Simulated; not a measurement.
Program: an electronic-structure code. Geometries: PBE0-D4/def2-TZVP. ΔE: electronic, gas phase. CBS: MP2 limit from def2 TZ/QZ plus the TZ coupled-cluster correction, frozen cores. This one scheme is used for every species. Each species was taken in one conformer, which may not be the lowest.

Reaction (redistribution): `BO` + `C=CS[SiH2]C` → `C=CSBO` + `C[SiH3]`

```csv
species,CCSD(T)/CBS(def2) energy (Eh)
`BO`,-101.80414
`C=CS[SiH2]C`,-805.83500
`C=CSBO`,-576.90382
`C[SiH3]`,-330.73916
```

Problem. Work out ΔE.

Solution. ΔE = (-576.90382) + (-330.73916) − (-101.80414) − (-805.83500) = -0.00384 Eh = -0.10 eV.

Largest T1 diagnostic among the species: 0.014.

Wall-clock times of runs on species here: PBE0-D4/def2-TZVP vibrational analysis (3 runs), 13 s to 3.3 min each. They ran on 2 to 4 threads of Arm Neoverse V2 (where recorded). Some shared hosts; development build.
